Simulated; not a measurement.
An input meant for Sn₂H₄⁺ (charge 1, doublet; atoms displaced at random, 0.03 Å in each coordinate).

```yaml
crystal:
  periodic: [false, false, false]
  atoms:
    - {symbol: Sn, position_ang: [1.449801, -0.042925, 0.128658]}
    - {symbol: Sn, position_ang: [-1.246402, -0.056992, -0.223970]}
    - {symbol: H, position_ang: [2.388412, -0.401777, -1.169571]}
    - {symbol: H, position_ang: [-2.229769, 0.307840, 0.870490]}
    - {symbol: H, position_ang: [-1.648448, 0.118090, -1.638789]}
    - {symbol: H, position_ang: [2.032810, 0.076103, 1.972855]}
basis:
  gaussian: {orbitals: STO-3G}
total_charge: 1
magnetization: {spin_polarized: true, initial_magnetization: 1}
hamiltonian: {xc: {name: r2SCAN50}}
accuracy: high
scf: {omitted_lower_state_checks: [starts]}
relax: {f_tol: 0.0001, max_steps: 2}
output: {forces: true}
```

```sh
$ dft run in.yaml --threads 4 --pin off --events-out ev --progress --plain --max-ram 3916MiB
```

Output, abridged:

```
Functional definition: r2SCAN50
1077 factors; integrals over basis functions are off by at most 3.5e-9 eV
mean field evaluation 1: about -324730.3544 eV, gradient 4.7e0 eV
mean field evaluation 2: about -324730.6075 eV, gradient 1.3e0 eV
mean field evaluation 4: about -324730.6342 eV, gradient 1.9e-1 eV
mean field evaluation 8: about -324730.6355 eV, gradient 1.8e-2 eV
mean field evaluation 16: about -324730.6355 eV, gradient 3.5e-5 eV
mean field -324730.63548766 eV, -11933.6307438412 hartree, gradient 3.8e-8 eV, S^2 0.755982; 0 other end points of the search recorded, 0 dependent functions left out
reference -324730.63548825 eV, -11933.6307438628 hartree; 52, 51 occupied and 6, 7 virtual orbitals, 1077 factors
relax step   1: F+E_penalty+E_count = -324730.63548766 eV  Δ(F+E_penalty+E_count) = +0.000e0 eV  max|allowed force component| = 3.610e0 eV/Å  Δτ_max = 0.0000 Å  (31 SCF iters, accepted)
1079 factors; integrals over basis functions are off by at most 3.5e-9 eV
mean field evaluation 32: about -324731.6129 eV, gradient 1.5e-6 eV
mean field -324731.61293671 eV, -11933.6666644313 hartree, gradient 2.5e-8 eV, S^2 0.754673; 0 other end points of the search recorded, 0 dependent functions left out
reference -324731.61293729 eV, -11933.6666644526 hartree; 52, 51 occupied and 6, 7 virtual orbitals, 1079 factors
relax step   2: F+E_penalty+E_count = -324731.61293671 eV  Δ(F+E_penalty+E_count) = -9.774e-1 eV  max|allowed force component| = 1.011e0 eV/Å  Δτ_max = 0.1950 Å  (42 SCF iters, accepted)
Error: geometry relaxation did not converge after 2 steps: max|allowed force component| = 1.01e0 eV/Å (threshold 1.0e-4). Raise `relax.max_steps` over both its present limit and 2, loosen `relax.f_tol`, or start from a geometry closer to equilibrium. Where this run's directory can be resumed (`checkpoint.write`), a resume goes on for up to `relax.max_steps` more
```

In this input the relaxation is allowed too few steps for its threshold. The SCF steps converged, but the relaxation ran out of steps.

Cost: the calculation behind this (6 atoms in its input) lasted 16 s of wall time on 4 threads of Arm Neoverse V2. The host was shared, and the program was a development build.
